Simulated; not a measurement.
## What each rung costs, and what it gives

Saddle point of CH$_{6}$BCl$_{2}$N, closed shell (CH₃BCl₂ ([CH3][B]([Cl])[Cl]) + NH₃ → BNH₂Cl₂ ([NH2][B]([Cl])[Cl]) + CH₄; bonds formed: C2–H5; dative contacts that become bonds: B1–N6; bonds broken: B1–C2, H5–N6), PBE0-D4/def2-TZVP structure:

```tsv
atom	x (Å)	y (Å)	z (Å)
B1	-0.3716	-0.6171	0.0093
C2	1.0740	0.3126	-0.6446
Cl3	-1.3975	-1.0117	-1.4310
Cl4	0.3193	-2.0107	0.9381
H5	0.1227	0.7144	0.2072
N6	-1.0181	0.4447	0.9231
H7	0.8997	1.1321	-1.3471
H8	1.9001	0.5365	0.0355
H9	1.3676	-0.5549	-1.2325
H10	-0.9790	0.2592	1.9138
H11	-1.9170	0.7946	0.6281
```

Barriers are electronic and count from the start structure reached by relaxing down the imaginary mode.

Computed with an electronic-structure code (basis: as named in each row); correlated methods freeze the cores. B3LYP uses VWN-RPA correlation. Extrapolation: Hartree–Fock as exp(−7.88 √X), correlation as X^−2.97.

Times are rough, for one single point on 8 threads of a shared host (Intel Xeon Platinum 8375C).

The estimate by CCSD(T) at an estimated basis limit (MP2 extrapolated from triple and quadruple zeta, plus CCSD(T) − MP2 in triple zeta) is 52.46 kcal/mol.

```csv
method,basis,time (s),barrier (kcal/mol),method less estimate
HF,STO-3G,under 1,92.51,40.05
PBE-D4,STO-3G,under 1,61.56,9.10
SPW92,def2-SVP,under 1,38.52,-13.94
B3LYP-D4,6-31G,under 1,57.06,4.59
PBE-D4,def2-SVP,under 1,42.52,-9.94
PBE0-D4,def2-SVP,1,47.10,-5.36
SPW92,def2-TZVPP,1,40.99,-11.47
PBE-D4,def2-TZVPP,2,44.46,-8.01
BLYP-D4,def2-TZVPP,2,47.82,-4.64
BHLYP-D4,def2-TZVPP,2,55.49,3.02
B3LYP-D4,def2-TZVPP,2,50.66,-1.80
CAM-B3LYP-D4,def2-TZVPP,2,51.58,-0.89
r2SCAN-D4,def2-TZVPP,2,47.53,-4.94
wB97M-V,def2-SVP,2,48.75,-3.71
PBE0-D4,def2-TZVPP,3,48.42,-4.04
r2SCAN0-D4,def2-TZVPP,3,50.19,-2.27
RPA on PBE,def2-TZVPP,3,52.08,-0.38
CCSD(T),def2-SVP,3,53.00,0.53
PBE-QIDH,def2-TZVPP,3,51.24,-1.23
B2PLYP,def2-TZVPP,3,51.46,-1.01
wB97X-V,def2-TZVPP,4,51.32,-1.14
wB97M-V,def2-TZVPP,4,50.68,-1.79
B97M-V,def2-TZVPP,5,50.54,-1.92
MP2,def2-QZVPP,16,50.78,-1.68
CCSD(T),def2-TZVPP,63,52.56,0.10
```

All methods are single points on the PBE0-D4 structures.

No T1 diagnostic of these runs exceeds 0.010.

The step is the kind of exchange with an N–H group that builds nitride films in atomic layer and chemical vapour deposition.

Labels in which every atom is bracketed show which atoms are joined, not bond orders.
